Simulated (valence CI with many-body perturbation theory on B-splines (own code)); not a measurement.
# Questions on Md62+

Calculated by valence CI with perturbative core correlation (CI+MBPT): three valence electrons over a frozen Dirac-Fock core [Kr], a basis of 7 s, 7 p, 8 d, 6 f, 4 g, 1 h functions for each j, with the one-electron correlation potential Σ1 (screened to all orders), the two-electron term Σ2, the three-electron term Σ3, Breit, model QED; selected single and double excitations, second order for the rest, scaled by the run's own slope (own B-spline code, finite nucleus).

The last digits are not significant, and no measured levels were compared; by estimate large intervals hold to a few tenths of a per cent, small ones and those within an open d or f shell to about a per cent. Excitations out of the core, of the other parity, are not computed and may begin above about 213 eV (a cautious bound); beyond it only levels of the ground parity were kept, without lifetimes.

Levels are named by their leading jj configuration (3d3/2^4 stands for four electrons in 3d with j = 3/2), which in mixed levels can hold well under half, so a name can repeat and another be missing.

Rates and lifetimes use the calculated energies. Strong lines usually hold to 10 to 20 %, long lifetimes can be off by a factor of two.

Problem. What is the ground level?

Solution. (4d3/2^3) J=3/2, composition 43 % 4d3 2D + 38 % 4d3 4F + 13 % 4d3 2P, g = 0.758.

Problem. How well does LS coupling describe the low levels?

Solution. Among the lowest 19 levels the leading LS term, summed over configurations, holds 57 % on average. For single configurations the figures are 57 % in LS and 100 % in jj coupling. Terms mix most in the J = 3/2 level at 750350 cm⁻¹, where the leading one holds 38 %.

Problem. What is the ionisation energy?

Solution. 4195.8 eV; NIST lists 4194 ± 15 eV (theoretical).

Time and hardware: the calculation behind this needed 39 s of wall time on one thread of Intel Xeon at 2.3 GHz. The host was shared, so the time is rough.
